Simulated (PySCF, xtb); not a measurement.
B(H)3(AsH3) (AsBH₆), SMILES B.[AsH3] (of its parts, which are bonded in the computed structure), neutral, multiplicity 1.

Harmonic wavenumbers (cm⁻¹) from xtb with GFN2-xTB at its own minimum, in rising order: 216, 225, 225, 380, 747, 748, 917, 1004, 1004, 1079, 1178, 1178, 2017, 2017, 2021, 2439, 2442, 2443.

Q: What does PBE0-D3(BJ)/def2-TZVP in PySCF 2.14.0 give at its own minimum? (An estimate is asked for; the answer gives what the named calculation found.)

A: 187, 335, 335, 453, 784, 784, 907, 1018, 1018, 1069, 1141, 1141, 2286, 2299, 2299, 2465, 2559, 2559. Paired by order, the mean absolute difference is 89 cm⁻¹ and the zero-point energies are 31.9 and 33.8 kcal/mol.
